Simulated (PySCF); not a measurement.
Ga(F)2(OMe) (CH3F2GaO), SMILES C[O][Ga]([F])[F]. Atoms are numbered in the order given.

```xyz
8

Ga     0.1828     0.2317     0.2219
F      1.5563     1.2336     0.5526
F     -1.0769     0.1421     1.4214
O      0.0573    -0.6728    -1.2776
C     -1.0604    -1.4988    -1.5709
H     -1.5516    -1.1384    -2.4905
H     -0.7149    -2.5313    -1.7478
H     -1.8111    -1.5180    -0.7613
```
Charge 0, spin multiplicity 1.

Geometry: r2SCAN-D4/def2-SVP. The structure was generated by enumeration; whether it is a known compound was not checked. Other conformers were not sampled.

Level of theory: ωB97X/def2-TZVP run with PySCF.

ESP charges are fitted to the potential on shells at 1.4 to 2.0 van der Waals radii. Atomic charges (e):

```csv
atom,ESP fit,meta-Löwdin,Löwdin,IAO
Ga1,1.23,1.31,0.21,1.42
F2,-0.44,-0.48,___,-0.52
F3,-0.44,-0.50,___,-0.53
O4,-0.54,-0.57,___,-0.61
C5,-0.03,-0.10,___,-0.18
H6,0.09,0.11,0.11,0.14
H7,0.09,0.12,0.11,0.14
H8,0.04,0.10,0.11,0.13
```

What belongs in the gaps? (An estimate is asked for; the answer gives what the named calculation found.)


- F2, Löwdin: -0.09
- F3, Löwdin: -0.10
- O4, Löwdin: 0.01
- C5, Löwdin: -0.35
